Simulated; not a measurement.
A set of 12 reactions (substitution), with CCSD(T)/CBS values in kJ/mol:

```csv
reaction,ΔE
`O=C[TeH]` + `NCF` → `O=CNCF` + H₂Te,-36.2
`C=CCCC=C` + HCl → `C=CCCl` + `C=CC`,22.1
`CB/C=C/O` + `CCCCS` → `CCCCSC` + `B/C=C/O`,39.2
`C[Si](C)(O)[SiH3]` + `O[SiH](F)O[SiH2]F` → `CO[SiH](F)O[SiH2]F` + `C[SiH](O)[SiH3]`,106.0
`F[CH2][SnH2][SH]` + `N#CO` → `N#COCF` + `[SH][SnH3]`,25.2
`C=C[SiH](Cl)Cl` + `O[Si](O)(O)O` → `C=CO[Si](O)(O)O` + `Cl[SiH2]Cl`,82.9
`OCCCF` + H₂Te → `OC[TeH]` + `CCF`,-1.0
`C=C[SiH2][SiH2]Cl` + `C#CO` → `C#COC=C` + `[SiH3][SiH2]Cl`,58.4
`O[SiH2][CH2][GaH2]` + HBr → `O[SiH2]CBr` + `[GaH3]`,94.1
`CO[SiH](C)S` + `[BH2][AlH][OH]` → `[BH2][AlH][O]C` + `C[SiH](O)S`,7.5
`C[SiH2][AsH2]` + `CC(=N)BO` → `C/N=C(\C)BO` + `[SiH3][AsH2]`,65.5
`CC([SiH3])=S` + CH₃OH → `COC([SiH3])=S` + CH₄,-8.8
```

Program: an electronic-structure code. Geometries: PBE0-D4/def2-TZVP. ΔE: electronic, gas phase. CCSD(T)/CBS adds triple-zeta CCSD(T) − MP2 to the extrapolated MP2 energy (def2 sets, frozen cores). This one scheme is used for every species. Double bonds are as drawn, so ΔE can hold a change between cis and trans. Functionals use def2-TZVPP. B3LYP here is the variant with VWN-RPA as its local correlation; programs differ in this. def2 core potentials past Kr. For As, Br, Ga, Sn, Te outer-core shells are correlated without core-valence functions, which leaves a few kJ/mol of doubt a bond. Scalar relativity is left out up to krypton. One conformer a species, not always the lowest. Close contacts that the SMILES don't draw, and that count in the energies: Ga···O 2.24 Å in `O[SiH2][CH2][GaH2]`.

Question: Give the mean, mean absolute and largest difference (level minus CCSD(T)/CBS, kJ/mol) for: PBE-D4, r2SCAN-D4, PBE0-D4, B3LYP-D4, ωB97X-V, ωB97M-V, B2PLYP, PBE, r2SCAN, HF/def2-TZVPP, CCSD/def2-TZVPP, HF/def2-QZVPP, MP2/def2-QZVPP, SCS-MP2/def2-QZVPP. (An estimate is asked.)

Answer: the program gave:
```csv
level,mean,mean absolute,largest
PBE-D4,-5.8,6.8,-19.6
r2SCAN-D4,-4.8,5.2,-20.4
PBE0-D4,-4.1,4.2,-10.3
B3LYP-D4,-6.4,6.4,-13.2
ωB97X-V,-5.9,7.2,-14.3
ωB97M-V,-3.2,4.3,-11.0
B2PLYP,-5.1,5.1,-9.2
PBE,-6.6,7.9,-17.8
r2SCAN,-5.1,5.6,-19.8
HF/def2-TZVPP,-8.9,12.8,-26.9
CCSD/def2-TZVPP,-1.4,4.2,-10.2
HF/def2-QZVPP,-9.1,13.0,-26.3
MP2/def2-QZVPP,1.3,2.5,6.5
SCS-MP2/def2-QZVPP,-1.4,1.6,-5.7
```

The largest T1 diagnostic in the set is 0.017, for `COC([SiH3])=S` (customary mark 0.02).

CCSD(T)/CBS is a level of theory with its own doubt, and the functionals carry their triple-zeta basis error, so these figures describe this set and don't rank the functionals.

Wall-clock times of runs on species here (2 to 18 atoms): PBE-D4/def2-TZVPP single point (47 runs), 0.25 to 9.5 s each on 2 to 4 threads, plus one NVIDIA H100 GPU for 6 of the runs; B97M-V/def2-TZVPP single point (38 runs), 0.7 to 15 s each on 2 to 4 threads, plus one NVIDIA H100 GPU for 2 of the runs; MP2/def2-QZVPP single point (36 runs), 4.2 to 54 s each on 2 to 4 threads, plus one NVIDIA H100 GPU for 7 of the runs; PBE0-D4/def2-TZVP vibrational analysis (37 runs), 1.5 s to 4.7 min each on 2 to 4 threads, plus one NVIDIA H100 GPU for 2 of the runs. They ran on various AMD EPYC, Arm Neoverse and Intel Xeon processors (where recorded). Some hosts and some GPUs were shared with other jobs. The program was a development build.
